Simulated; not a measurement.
A set of 12 reactions (group exchange), with CCSD(T)/CBS values in kJ/mol:

```
                                                                                    reaction      ΔE
                                 `B[SiH2]C=O` + `[CH3][GeH3]` → `B[SiH2][CH2][GeH3]` + `C=O`   -19.2
                                         `BB[SiH2]O` + `C=C(C)O` → `B/C=C(\C)O` + `B[SiH2]O`    -8.4
                                               `C=CCCCCC` + `CCCC=O` → `CCCCCCCC=O` + `C=CC`     1.9
                                           `BS[CH](F)[GeH3]` + BH₃ → `B[CH](F)[GeH3]` + `BS`   -67.1
                                        `[CH3][AlH][CH3]` + `C=N` → `[CH3][AlH][CH]=N` + CH₄     0.3
                 `[OH][GeH2][SiH2][SiH3]` + `C/C=N/C` → `C/N=C\[SiH3]` + `C[SiH2][GeH2][OH]`    10.6
                              `CC[Se][SiH3]` + `B1B[SiH2]1` → `[SiH3]B1B[SiH2]1` + `CC[SeH]`    39.3
                               `C[SiH](F)C=N` + `O[SiH2]OCS` → `C[SiH](F)O[SiH2]O` + `N=CCS`  -204.5
                                                   `B[TeH]` + `N=C(O)S` → `OB[TeH]` + `N=CS`  -135.3
`[SiH3]C1[SiH2]N[SiH2]1` + `O=C[SiH2][SiH3]` → `O=C[SiH]([SiH3])[SiH3]` + `C1[SiH2]N[SiH2]1`     7.8
                                                   `B[TeH]` + `OCCCCl` → `OC[TeH]` + `BCCCl`    82.0
                                 `OC[SiH](O)[SiH3]` + `CSC=N` → `C[SiH](O)[SiH3]` + `N=CSCO`   -29.6
```

Computed with an electronic-structure code on PBE0-D4/def2-TZVP structures; ΔE is electronic, products minus reactants. CCSD(T)/CBS adds triple-zeta CCSD(T) − MP2 to the extrapolated MP2 energy (def2 sets, frozen cores). This one scheme is used for every species. Double bonds are as drawn, so ΔE can hold a change between cis and trans. DFT in def2-TZVPP. B3LYP here is the variant with VWN-RPA as its local correlation; programs differ in this. Elements past krypton have def2 core potentials. For Ge, Se, Te outer-core shells are correlated without core-valence functions, which leaves a few kJ/mol of doubt a bond. Scalar relativity is left out up to krypton. Each species was taken in one conformer, which may not be the lowest. Close contacts that the SMILES don't draw, and that count in the energies: H···B 1.34 Å in `BB[SiH2]O`.

Problem. Give the mean, mean absolute and largest difference (level minus CCSD(T)/CBS, kJ/mol) for: PBE-D4, PBE0-D4, B3LYP-D4, ωB97X-V, ωB97M-V, PBE, PBE0, B3LYP, HF/def2-TZVPP, MP2/def2-TZVPP, CCSD/def2-TZVPP, MP2/def2-QZVPP, HF/CBS(def2), CCSD/CBS(def2). (Estimate.)

Solution. Computed: 
| level | mean | mean absolute | largest |
| --- | --- | --- | --- |
| PBE-D4 | 3.3 | 9.6 | 23.5 |
| PBE0-D4 | 1.7 | 5.9 | 11.1 |
| B3LYP-D4 | -1.5 | 5.3 | -20.4 |
| ωB97X-V | 0.3 | 3.7 | -13.0 |
| ωB97M-V | 0.1 | 2.9 | -6.6 |
| PBE | 2.9 | 10.7 | 22.8 |
| PBE0 | 1.4 | 6.8 | -13.7 |
| B3LYP | -2.1 | 6.8 | -22.2 |
| HF/def2-TZVPP | -7.3 | 11.4 | -87.4 |
| MP2/def2-TZVPP | -0.5 | 2.7 | -6.3 |
| CCSD/def2-TZVPP | -1.9 | 3.0 | -17.6 |
| MP2/def2-QZVPP | -0.1 | 3.2 | -8.2 |
| HF/CBS(def2) | -7.4 | 12.0 | -87.0 |
| CCSD/CBS(def2) | -1.3 | 2.0 | -11.1 |

The largest T1 diagnostic in the set is 0.016, for `B[SiH2]C=O` (customary mark 0.02).

CCSD(T)/CBS is a level of theory with its own doubt, and the functionals carry their triple-zeta basis error, so these figures describe this set and don't rank the functionals.

Wall times of runs on species here (4 to 25 atoms): PBE-D4/def2-TZVPP single point (47 runs), 0.3 to 12 s each on 2 to 4 threads, plus one NVIDIA H100 GPU for 3 of the runs; B3LYP-D4/def2-TZVPP single point (47 runs), 0.4 to 14 s each on 2 to 4 threads, plus one NVIDIA H100 GPU for 3 of the runs; CCSD(T)/def2-QZVPP single point (7 runs), 4.6 s to 7.5 min each on 2 threads, plus one NVIDIA H100 GPU for one of the runs; wB97M-V/def2-TZVPP single point (47 runs), 0.9 to 29 s each on 2 to 4 threads, plus one NVIDIA H100 GPU for 3 of the runs; PBE0-D4/def2-TZVP relaxation (47 runs), 0.85 s to 4 min each on 2 to 4 threads, plus one NVIDIA H100 GPU for 3 of the runs; PBE0-D4/def2-TZVP vibrational analysis (32 runs), 1.7 s to 5.6 min each on 2 to 4 threads. They ran on various AMD EPYC, Arm Neoverse and Intel Xeon processors (where recorded). Some hosts and some GPUs were shared, and the program was a development build.
